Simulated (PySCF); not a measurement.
# $^{19}$F chemical shifts

- σ from GIAO-PBE0/pcSseg-1
- structure optimised with GFN2-xTB
- run in PySCF 2.14.0 with density-fitted response routines
- one computed conformer, no solvent, no relativistic terms, equivalent nuclei averaged

Shieldings were converted by a linear fit to measured shifts: $^{19}$F: δ = 146.13 − 0.903σ +14.6 on sp3 carbon (rms 6.0 ppm, 223 shifts, 7.0 ppm with the 5 outliers that the fit left out vs CFCl3, solution or neat liquid). A few per cent of atoms miss by over 2 rms, more outside the fitted compound classes.

Task: Give the $^{19}$F shifts of `N#C[C@@]1(F)SC(F)=C[C@H]1F`.

Result: 
| compound | environment | δ (ppm) |
| --- | --- | --- |
| [N:1]#[C:2][C@@:3]1([F:4])[S:5][C:6]([F:7])=[CH:8][C@H:9]1[F:10] | F7: vinylic fluorine | -102.0 |
| [N:1]#[C:2][C@@:3]1([F:4])[S:5][C:6]([F:7])=[CH:8][C@H:9]1[F:10] | F4: fluorine on an sp3 carbon | -120.4 |
| [N:1]#[C:2][C@@:3]1([F:4])[S:5][C:6]([F:7])=[CH:8][C@H:9]1[F:10] | F10: fluorine on an sp3 carbon | -164.4 |

Task: Match the shifts -66.3, -154.8, -215.8 ppm to `CC1=CCN[C@H]1C#CCF`, `O=[P@@H]1CCCC[C@@H]1C(F)(F)F`, `CN(C)C1=C(F)N(C)CC1`.

Result: -66.3: O=[P@@H]1CCCC[C@@H]1C(F)(F)F (fluorine of a CF3 group); -154.8: CN(C)C1=C(F)N(C)CC1 (vinylic fluorine); -215.8: CC1=CCN[C@H]1C#CCF (fluorine on an sp3 carbon).

Run times: 4 timed runs behind this (PBE0/pcSseg-1 NMR shielding; inputs of 12 to 23 atoms) took 24 s to 2.4 min of wall time each, on one thread of various AMD EPYC and Arm Neoverse processors (where recorded). Some hosts were shared, so the times are rough.
